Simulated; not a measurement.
`C=[CH][SnH2][Cl]` → H• + `C=[CH][SnH][Cl]`• at 600 K and 1 bar (homolysis of the H–Sn bond).

Program: an electronic-structure code. Geometries: PBE0-D4/def2-TZVP. ΔE: electronic, gas phase. CCSD(T)/CBS is the MP2 limit (def2-TZVPP, def2-QZVPP) plus CCSD(T) − MP2 in def2-TZVPP, frozen cores. This one scheme is used for every species, atoms too. No spin–orbit coupling; open shells (•) take unrestricted orbitals. Elements past krypton have def2 core potentials. For Sn outer-core shells are correlated without core-valence functions, so the limit isn't a true one: a few kJ/mol of doubt a bond, and 10 to 20 or more in all where bonds break to atoms. One conformer a species, not always the lowest.

```
           species  CCSD(T)/CBS energy (Eh)  H − E (kJ/mol)  S (J/(mol·K))
`C=[CH][SnH2][Cl]`               -752.92130           205.0          432.7
                H•                 -0.50000            12.5          129.3
`C=[CH][SnH][Cl]`•               -752.29505           179.8          422.8
```

H − E and S are ideal-gas, rigid-rotor, harmonic terms from PBE0-D4/def2-TZVP, for one conformer and one mirror image of each species, with the whole ground term of open shells counted as degenerate. 1 Eh = 2625.50 kJ/mol, R = 8.31446 J/(mol·K).

Task: By hand: ΔE, ΔH, ΔS and ΔG.

Result: ΔE = (-0.50000) + (-752.29505) − (-752.92130) = 0.12625 Eh = 331.5 kJ/mol. Δ(H − E) = 12.5 + 179.8 − 205.0 = -12.7, so ΔH = 318.8 kJ/mol. ΔS = 129.3 + 422.8 − 432.7 = 119.4 J/(mol·K). ΔG = 318.8 − 600 × (119.4)/1000 = 247.2 kJ/mol.

Task: By hand: the equilibrium constant, and the temperature at which ΔG would vanish if ΔH and ΔS stayed fixed.

Result: log₁₀ K = −ΔG/(RT ln 10) = -21.5. ΔG = 0 at ΔH/ΔS = 2670 K, far beyond where these terms or the molecules hold.

The number of gas molecules changes by +1, which sets the sign of ΔS. A doubt of 5 kJ/mol in ΔE shifts log₁₀ K by 0.4 here. Other conformers and mirror images would add mixing entropy, several J/(mol·K) or more a flexible species. Modes under 60 cm⁻¹, often nearly free rotors, make the harmonic entropy too high. These are equilibria of isolated gas molecules and say nothing of rates. Largest T1 diagnostic: 0.019 (customary marks: 0.02 for closed shells, 0.045 for open ones).

Wall-clock times of runs on species here (8 to 9 atoms): PBE0-D4/def2-TZVPP single point (2 runs), 1.6 to 4.7 s each; MP2/def2-QZVPP single point (2 runs), 11 to 29 s each; PBE0-D4/def2-TZVP relaxation (2 runs), 30 to 43 s each; PBE0-D4/def2-TZVP vibrational analysis (2 runs), 77 to 96 s each; CCSD(T)/def2-TZVPP single point (2 runs), 63 s to 5.4 min each. They ran on 4 threads of Arm Neoverse V2 or Intel Xeon Platinum 8488C. The hosts were shared, so the times are rough. The program was a development build.
